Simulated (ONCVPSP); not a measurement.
**Building the ONCV potential for indium (PBE, scalar-relativistic).**

indium (In), optimised norm-conserving Vanderbilt (ONCV), made with ONCVPSP 4.0.1 (PBE, scalar-relativistic). Core [Ar] 3d10, reference 4s2 4p6 4d10 5s1 (charge +2). Waves: 4s+5s: rc 1.50 bohr, ncon 4, nbas 7, qcut 7 1/bohr, 2 projectors; 4p: rc 0.95 bohr, ncon 3, nbas 6, qcut 9.1 1/bohr, 2 projectors, debl 3 Ha; 4d: rc 1.75 bohr, ncon 4, nbas 9, qcut 7.6 1/bohr, 2 projectors, debl 2.6 Ha. Local part: polynomial inside 0.80 bohr (lpopt 5, dvloc0 0 Ha). Core correction: Teter function fitted to the true core (icmod 2), fcfact 0.65.

In the p channel the program set the typed energies aside and used -3.535, 0.250 Ha.

All-electron outer shells of the reference configuration (PBE, scalar-relativistic, ld1.x):

```json
{"shell": "3d", "level (eV)": "-450.76", "outermost node (bohr)": "–", "outermost maximum (bohr)": "0.26"}
{"shell": "4s", "level (eV)": "-137.72", "outermost node (bohr)": "0.41", "outermost maximum (bohr)": "0.77"}
{"shell": "4p", "level (eV)": "-96.19", "outermost node (bohr)": "0.42", "outermost maximum (bohr)": "0.82"}
{"shell": "4d", "level (eV)": "-36.53", "outermost node (bohr)": "0.40", "outermost maximum (bohr)": "0.94"}
{"shell": "5s", "level (eV)": "-23.67", "outermost node (bohr)": "1.02", "outermost maximum (bohr)": "2.06"}
```

Does the generator finish with these settings?

Yes, a potential is produced and its reference levels are reproduced.

Estimate the cutoffs (Ha) at which the residual kinetic energy of the hardest occupied pseudo-wave falls to 1 and 0.1 mHa per electron.

73 Ha and 166 Ha.

What does a ghost test show?

No bound ghost flagged; GHOST(+) flagged for s at 36.4 eV.

Which valence shell sets the plane-wave cutoff?

4p: 73 Ha for 1 mHa per electron, against 25 Ha for 4d.

Tests: 4s2 4p6 4d10 5s2 5p1; 4s2 4p6 4d10 5s2; 4s2 4p6 4d10 5s0; 4s2 4p6 4d10 5s2 5p0.5. Which has the largest error in its energy relative to the reference configuration, and how large is it?

4s2 4p6 4d10 5s0, with -11 meV (all-electron minus pseudo) on +28.32 eV.

Run time: the ONCVPSP run behind this needed 5.4 s of wall time on one thread (processor not recorded).
